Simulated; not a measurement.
A set of 12 reactions (redistribution), with CCSD(T)/CBS values in kJ/mol:

```csv
reaction,ΔE
`[SiH3][SiH]1[CH2][AlH]1` + `BC(B)C` → `C[SiH]1[CH2][AlH]1` + `BC(B)[SiH3]`,-63.1
`C[O][SnH]([CH3])[SeH]` + `[CH3][AlH][C](=N)O` → `[CH3][AlH][C](=N)[SeH]` + `C[O][SnH]([CH3])[OH]`,69.5
`F[Si](Cl)(Cl)[O][GeH3]` + `BC(=C)SC` → `CS[Si](F)(Cl)Cl` + `BC(=C)[O][GeH3]`,103.5
`[NH2][Sc]([OH])[O][SiH3]` + `N=C(F)[SiH3]` → `[NH2][Sc]([OH])[F]` + `N=C([SiH3])O[SiH3]`,-48.7
`[CH3][AlH][SiH2]CF` + `NBO` → `[CH3][AlH][BH]O` + `N[SiH2]CF`,142.1
`O[Si](O)(O)[O][Al]([F])[Cl]` + `C[O][Ti]([O]C)([O]C)[O]C` → `C[O][Ti]([O]C)([O]C)[O][Si](O)(O)O` + `C[O][Al]([F])[Cl]`,2.0
`[F][Cd][O][SiH3]` + `[F][GeH3]` → `[F][Cd][F]` + `[SiH3][O][GeH3]`,9.9
`BCB(C)C` + `N[SiH2]CF` → `CB(C)N` + `BC[SiH2]CF`,-80.4
`[NH2][Sc]([NH2])[Cl]` + `C[N](C)[V]([OH])([Cl])=[N]C(C)(C)C` → `C[N](C)[Sc]([NH2])[NH2]` + `CC(C)(C)[N]=[V]([OH])([Cl])[Cl]`,85.3
`[OH][Ti]([SH])([SH])[SH]` + `OB(F)[SiH2][SiH3]` → `[OH][Ti]([OH])([SH])[SH]` + `FB(S)[SiH2][SiH3]`,41.0
`BC1=CC1` + `[SiH3][SiH2][InH2]` → `B[SiH2][InH2]` + `[SiH3]C1=CC1`,40.3
`CC(C)(C)O[Si]Cl` + `C[N](C)[AlH2]` → `CN(C)[Si]Cl` + `CC(C)(C)[O][AlH2]`,-18.3
```

Calculated with an electronic-structure code (gas phase, PBE0-D4/def2-TZVP geometries, no zero-point term in ΔE). CCSD(T)/CBS is the MP2 limit (def2-TZVPP, def2-QZVPP) plus CCSD(T) − MP2 in def2-TZVPP, frozen cores. This one scheme is used for every species. DFT in def2-TZVPP. B3LYP here is the variant with VWN-RPA as its local correlation; programs differ in this. def2 core potentials past Kr. For Cd, Ge, In, Sc, Se, Sn, Ti, V outer-core shells are correlated without core-valence functions, which leaves a few kJ/mol of doubt a bond. Scalar relativity is left out up to krypton. One conformer a species, not always the lowest. Close contacts that the SMILES don't draw, and that count in the energies: F···Al 2.06 Å in `[CH3][AlH][SiH2]CF`.

Task: Give the mean, mean absolute and largest difference (level minus CCSD(T)/CBS, kJ/mol) for: r2SCAN-D4, PBE0-D4, B3LYP-D4, ωB97X-V, ωB97M-V, r2SCAN, PBE0, B3LYP, MP2/def2-TZVPP, SCS-MP2/def2-TZVPP, CCSD(T)/def2-TZVPP, HF/def2-QZVPP, SCS-MP2/def2-QZVPP, CCSD/CBS(def2). (Best estimate.)

Result: the program gave:
```csv
level,mean,mean absolute,largest
r2SCAN-D4,-0.3,5.0,13.1
PBE0-D4,-0.5,6.7,-14.4
B3LYP-D4,-1.1,4.2,-11.6
ωB97X-V,-0.5,5.2,-11.1
ωB97M-V,-0.7,4.9,10.4
r2SCAN,-0.3,5.2,12.5
PBE0,-0.4,7.0,-14.0
B3LYP,-0.5,4.8,-14.4
MP2/def2-TZVPP,0.2,4.2,11.1
SCS-MP2/def2-TZVPP,-0.2,3.5,9.5
CCSD(T)/def2-TZVPP,0.2,1.9,6.8
HF/def2-QZVPP,4.2,9.3,18.5
SCS-MP2/def2-QZVPP,-0.2,3.4,6.3
CCSD/CBS(def2),-0.1,2.5,-5.6
```

The largest T1 diagnostic in the set is 0.028, for `[OH][Ti]([SH])([SH])[SH]` (customary mark 0.02).

CCSD(T)/CBS is a level of theory with its own doubt, and the functionals carry their triple-zeta basis error, so these figures describe this set and don't rank the functionals.

Wall-clock times of runs on species here (3 to 27 atoms): PBE0-D4/def2-TZVPP single point (47 runs), 1.5 to 47 s each on 2 to 11 threads, plus one NVIDIA H100 GPU for 12 of the runs; r2SCAN-D4/def2-TZVPP single point (47 runs), 1.9 to 29 s each on 2 to 11 threads, plus one NVIDIA H100 GPU for 12 of the runs; B97M-V/def2-TZVPP single point (36 runs), 3.1 to 24 s each on 2 to 11 threads, plus one NVIDIA H100 GPU for 8 of the runs; CCSD(T)/def2-QZVPP single point (4 runs), 6.5 to 75 s each on one NVIDIA H100 GPU, with 2 to 3 threads; PBE0-D4/def2-TZVP relaxation (47 runs), 8.5 s to 4.4 min each on 2 to 11 threads, plus one NVIDIA H100 GPU for 13 of the runs; PBE0-D4/def2-TZVP vibrational analysis (32 runs), 26 s to 5.2 min each on 2 to 4 threads, plus one NVIDIA H100 GPU for 5 of the runs. They ran on various AMD EPYC, Arm Neoverse and Intel Xeon processors (where recorded). Some hosts and some GPUs were shared, and the program was a development build.
